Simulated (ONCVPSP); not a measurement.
**Pseudopotential generation for indium: ONCV, PBE, fully relativistic.**

* Element: indium (In)
* Generator: ONCVPSP 4.0.1
* Type: optimised norm-conserving Vanderbilt (ONCV)
* Functional: PBE
* Relativity: fully relativistic
* Frozen core: [Kr] 4d10
* Valence charge: 3
* Reference configuration: 5s2 5p1
* Partial waves: 5s: rc 1.65 bohr, ncon 4, nbas 7, qcut 4.2 1/bohr, 2 projectors, debl 2.7 Ha; 5p: rc 2.35 bohr, ncon 3, nbas 7, qcut 3.5 1/bohr, 2 projectors, debl 1.7 Ha; d scattering state at 0.22 Ha: rc 2.00 bohr, ncon 3, nbas 6, qcut 4.9 1/bohr, 2 projectors, debl 0.8 Ha
* Local potential: polynomial inside 1.10 bohr (lpopt 5, dvloc0 -1 Ha)
* Core correction: Teter function, fcfact 3.75, rcfact 1.05

Open shells are filled in proportion to 2j + 1.

All-electron outer shells of the reference configuration (PBE, scalar-relativistic, ld1.x):

```json
{"shell": "4p", "level (eV)": "-78.13", "outermost node (bohr)": "0.42", "outermost maximum (bohr)": "0.82"}
{"shell": "4d", "level (eV)": "-18.62", "outermost node (bohr)": "0.40", "outermost maximum (bohr)": "0.94"}
{"shell": "5s", "level (eV)": "-8.21", "outermost node (bohr)": "1.02", "outermost maximum (bohr)": "2.16"}
{"shell": "5p", "level (eV)": "-2.52", "outermost node (bohr)": "1.14", "outermost maximum (bohr)": "2.85"}
```

(1) Does the generator finish with these settings?

## Answers

(1) No. ONCVPSP 4.0.1 stopped with "optimize: ERROR ps0norm > uunorm, code will stop": the continuity conditions at rc already need more norm inside rc than the all-electron wave has, so norm conservation cannot be met. It happened in the s channel.

Cost: the ONCVPSP run behind this lasted 0.22 s of wall time on one thread (processor not recorded).
